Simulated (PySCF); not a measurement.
Ligands exchanged one at a time, In N(CH3)2-I. Isolated molecules, 0 K electronic values unless said otherwise. One relaxed conformer stands for each flexible species; it need not be the lowest. Strings in code marks are SMILES.

Computed with PBE-D3(BJ)/def2-TZVP // PBE0-D3(BJ)/def2-SVP (PySCF). All candidates: neutral, multiplicity 1. Excitations are Tamm–Dancoff values on a coarser integration grid. The basis has no diffuse functions, so Rydberg states are missing or too high.

LUMO: -3.85 eV
HOMO: -6.71 eV
S1 excitation (TDA): 3.00 eV

Q: Which member has these values?
A) `C[N](C)[In]([N](C)C)[N](C)C`
B) `[I][In]([I])[I]`
C) `C[N](C)[In]([I])[N](C)C` (C–N–In–I torsion -178°, I–In–N–C torsion 2°)
D) `C[N](C)[In]([I])[I]` (C–N–In–I torsion 180°)

A: B, `[I][In]([I])[I]`. The others give `C[N](C)[In]([N](C)C)[N](C)C`: -1.62 eV, -4.39 eV, 2.94 eV; `C[N](C)[In]([I])[N](C)C` (C–N–In–I torsion -178°, I–In–N–C torsion 2°): -2.32 eV, -4.71 eV, 2.54 eV; `C[N](C)[In]([I])[I]` (C–N–In–I torsion 180°): -3.13 eV, -5.28 eV, 2.31 eV
